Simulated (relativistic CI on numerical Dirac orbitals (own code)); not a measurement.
Computed by Dirac-Coulomb-Breit CI, orbitals from a KLI potential per configuration, a model potential for QED, unscaled Slater integrals (own radial code, finite nucleus).

The strongest absorption lines from the ground level of an ion, among the configurations computed and to levels below about 43200 eV (vacuum wavelength in nm, gf): 0.02901 (0.00014), 0.02938 (0.2), 0.03046 (0.0069), 0.03587 (0.085), 0.03631 (0.76), 0.03974 (0.28), 0.04064 (0.025), 0.10373 (0.61).

Q: Which ion is it?
A. Lr⁹⁷⁺
B. Cn¹⁰⁶⁺
C. Cn¹⁰⁴⁺
D. Cn¹⁰⁸⁺

A: B. Cn¹⁰⁶⁺ has 6 electrons and the ground level 2s2 2p2 3P_0; the strongest line goes to 2s2 2p 3d 3D°_1. The pattern of lines fixes the number of electrons, and along that sequence the line energies rise steadily with the charge (about as its square where n changes within one kind of shell, about linearly where n is kept but much faster in heavy ions where fine structure, which grows about as Z⁴, sets the gap, and irregularly where shells cross), which fixes Z. Configurations outside the model, such as inner-shell arrays, can give stronger lines. At this charge energies of transitions that change n are usually good to better than 1 %, and those within a shell (Δn = 0) to a few per cent.

LS names give the leading component of a level, which can be under half, so a name can repeat, a term be missing and a line seem to break the LS rules.

Run time: the run behind this needed 1.3 s of wall time on one thread (processor not recorded).
